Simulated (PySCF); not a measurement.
Structure problem from calculated spectra and properties.

Formula: C7H11FO.

| Property | Result |
| --- | --- |
| Dipole | 2.13 D [PBE0/pcSseg-1] |
| NMR, other nuclei | isotropic shieldings of nuclei other than C and H, by class: 299 (1 O), 379 (1 F) ppm [GIAO PBE0/pcSseg-1] |
| 13C NMR | chemical shifts (computed TMS as zero) by class: 98.4 (1 C), 68.0 (1 C), 56.9 (1 C), 46.6 (1 C), 40.8 (1 C), 39.1 (1 C), 35.8 (1 C) ppm [GIAO PBE0/pcSseg-1] |
| Rotational structure | rotational constants A, B, C: 2.505, 1.477, 1.135 GHz [GFN2-xTB] |
| 1H NMR | chemical shifts (computed TMS as zero) by class: 5.44 (1 H), 4.43 (1 H), 3.44 (1 H), 2.57 (1 H), 2.01 (1 H), 1.93 (1 H), 1.87 (1 H), 1.71 (1 H), 1.65 (1 H), 1.08 (1 H), 0.30 (1 H) ppm [GIAO PBE0/pcSseg-1] |

Electronic properties: PySCF, gas phase, density fitting. Levels stand in brackets. Geometry: GFN2-xTB, one conformer, isolated molecule. NMR classes are plain means over equivalent atoms (diastereotopic ones count apart unless rotation or inversion swaps them), as if these changed places fast.

Problem. What is the compound? Reason from the data.

Solution. Numbering: `[OH:1][CH2:2][C@@H:3]1[C@H:4]2[CH2:5][C@H:6]([CH2:7]2)[C@H:8]1[F:9]`. Its formula, C7H11FO, gives 2 degrees of unsaturation: 2 rings and 0 π bonds in the structure found. 7 carbons fall into 7 classes; from least to most shielded: sp3 C–F carbon [C8] (98.4 ppm), carbinol carbon (C–OH) [C2] (68.0 ppm), sp3 CH carbon [C3] (56.9 ppm), sp3 carbon at a ring junction [C6] (46.6 ppm), sp3 carbon at a ring junction [C4] (40.8 ppm), four-membered-ring carbon [C5] (39.1 ppm), four-membered-ring carbon [C7] (35.8 ppm). Hydrogen classes from least to most shielded: 1 H on an sp3 C–F carbon, C8 (5.44 ppm), 1 H on a carbinol carbon (C–OH), C2 (4.43 ppm), 1 H on a carbinol carbon (C–OH), C2 (3.44 ppm), 1 H on an sp3 carbon at a ring junction, C6 (2.57 ppm), 1 H on an sp3 carbon at a ring junction, C4 (2.01 ppm), 1 H on an sp3 CH carbon, C3 (1.93 ppm), 1 H on a four-membered-ring carbon, C5 (1.87 ppm), 1 H on a four-membered-ring carbon, C5 (1.71 ppm), 1 H on a four-membered-ring carbon, C7 (1.65 ppm), 1 H on a four-membered-ring carbon, C7 (1.08 ppm), 1 H on an alcohol oxygen, O1 (0.30 ppm). The other shieldings belong to: 299 ppm, alcohol oxygen [O1]; 379 ppm, alkyl fluorine [F9]. The optimised geometry has point group C1 and is an asymmetric top. Structure: `OC[C@@H]1[C@H]2C[C@H](C2)[C@H]1F`. Computed isomers that give other values at the same levels: `O=C(F)C1CCCCC1` (13C chemical shifts (computed TMS as zero) by class: 174.7 (1 C), 41.8 (1 C), 31.2 (2 C), 30.2 (1 C), 26.3 (2 C) ppm); `OC[C@@H]1C=CCC[C@@H]1F` (13C chemical shifts (computed TMS as zero) by class: 134.5 (1 C), 133.3 (1 C), 92.0 (1 C), 70.2 (1 C), 45.7 (1 C), 31.3 (1 C), 24.3 (1 C) ppm); `CCC(=CC(=O)F)CC` (13C chemical shifts (computed TMS as zero) by class: 193.0 (1 C), 165.2 (1 C), 112.2 (1 C), 35.7 (1 C), 33.3 (1 C), 16.0 (1 C), 11.9 (1 C) ppm). The assignments are read from this structure; whether some other isomer fits the data as well wasn't checked. The mirror image fits equally.

Time and hardware: 4 timed runs behind this (PBE0/pcSseg-1 NMR shielding; inputs of 20 atoms) took 36 s to 2.1 min of wall time each, on one thread of Arm Neoverse V1 (where recorded). Some hosts were shared, so the times are rough.
